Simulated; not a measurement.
B I, configuration [He] 2s2 2p1.

All-electron calculation, scalar-relativistic Kohn-Sham, exchange-only LDA, spin-polarised, spherical densities, finite nucleus; open shells are filled with parallel spins first; Fermi nuclear charge, rms radius 2.406 fm. Program: a radial shooting solver on a logarithmic mesh with Libxc functionals.

Energy parts (Ry):
| part | energy |
|---|---|
| total | -48.14193 |
| kinetic | 48.16935 |
| electron-nucleus | -112.72948 |
| Hartree | 22.88125 |
| exchange | -6.46305 |

Orbitals (lengths in bohr, moments of r in powers of bohr; <r^-3> diverges for s and p1/2; r(90%) holds 90 % of the orbital's charge):
orbital,occ.,eigenvalue (Ry),<r^-3>,r(90%),<r^4>
1s up,1,-13.00511,-,0.600,0.06083
1s down,1,-12.97632,-,0.598,0.05992
2s up,1,-0.65496,-,3.15,43.24
2s down,1,-0.53853,-,3.26,49.91
2p up,1,-0.24011,0.8037,4.01,122.3
2p down,0,-0.13432,0.7128,4.50,210.3

The highest occupied level is 2p up at -3.267 eV. The density falls to 0.001 e/bohr^3 at r = 3.95 bohr. Summed over all electrons, <r^2> = 16.95 bohr^2, which gives a Langevin (diamagnetic) susceptibility term of -13.4 x 10^-6 cm^3/mol. The electron density at the nucleus is 71.58 e/bohr^3 (large components only). For comparison, the ionisation energy in NIST's Atomic Spectra Database is 8.298 eV (measured). In exact Kohn-Sham theory the highest level is minus the ionisation energy, but local and semilocal functionals leave it too shallow, through self-interaction and a potential that decays too fast; potentials with the right tail come closer. Spin moment in Bohr magnetons: 1. The spin density at the nucleus is -0.0218 e/bohr^3 (1s -0.1111, 2s 0.0893).

Run time: the run behind this needed 0.06 s (wall time) on one thread (processor not recorded).
